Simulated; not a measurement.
Pt IV, 75 electrons, occupied as [Xe] 4f14 5d7. Method: scalar-relativistic Kohn-Sham, SCAN, spin-polarised, spherical densities, finite nucleus; open shells are filled with parallel spins first (spin-orbit coupling, left out, can overturn this in heavy ions); meta-GGA in the generalised Kohn-Sham scheme; Fermi nuclear charge, rms radius 5.427 fm; computed with a radial shooting solver on a logarithmic mesh with Libxc functionals.

Normalised radial functions P(r) = r R(r), r in bohr:

r,5p down,5d up
0.001515,0.0045,0.0000
0.001736,0.0056,0.0000
0.002005,0.0071,0.0001
0.002315,0.0091,0.0001
0.002674,0.0115,0.0001
0.003088,0.0145,0.0002
0.003538,0.0181,0.0002
0.004086,0.0228,0.0003
0.004719,0.0288,0.0005
0.00545,0.0361,0.0007
0.006244,0.0446,0.0011
0.007211,0.0555,0.0016
0.008328,0.0688,0.0023
0.009618,0.0847,0.0033
0.01111,0.1035,0.0048
0.01273,0.1240,0.0068
0.0147,0.1486,0.0098
0.01697,0.1756,0.0140
0.0196,0.2042,0.0199
0.02246,0.2313,0.0274
0.02594,0.2577,0.0382
0.02995,0.2786,0.0524
0.03459,0.2896,0.0709
0.03995,0.2856,0.0943
0.04577,0.2634,0.1211
0.05286,0.2157,0.1543
0.06104,0.1404,0.1911
0.0705,0.0385,0.2290
0.08077,-0.0766,0.2619
0.09328,-0.2047,0.2876
0.1077,-0.3192,0.2962
0.1244,-0.3944,0.2791
0.1437,-0.4041,0.2293
0.1646,-0.3360,0.1488
0.1901,-0.1795,0.0306
0.2196,0.0453,-0.1110
0.2536,0.2919,-0.2544
0.2905,0.4890,-0.3671
0.3355,0.5990,-0.4352
0.3875,0.5620,-0.4279
0.4475,0.3662,-0.3345
0.5168,0.0430,-0.1615
0.5921,-0.3249,0.0576
0.6838,-0.6968,0.3120
0.7897,-0.9731,0.5526
0.912,-1.1123,0.7492
1.045,-1.1112,0.8713
1.207,-0.9885,0.9182
1.394,-0.7890,0.8869
1.609,-0.5686,0.7934
1.859,-0.3706,0.6615
2.129,-0.2222,0.5182
2.459,-0.1143,0.3688
2.84,-0.0511,0.2393
3.28,-0.0195,0.1399
3.758,-0.0067,0.0755
4.34,-0.0017,0.0344
5.012,-0.0004,0.0134

5p down: eigenvalue -90.637 eV, 3 radial nodes at r = 0.0739, 0.214, 0.525 bohr, <r> = 1.09 bohr, 90 % of the charge inside 1.58 bohr. 5d up: eigenvalue -40.134 eV, 2 radial nodes at r = 0.196, 0.573 bohr, <r> = 1.47 bohr, 90 % of the charge inside 2.22 bohr.

Timing: the run behind this needed 0.33 s (wall time) on one thread of Arm Neoverse N1. The host was shared with other jobs.
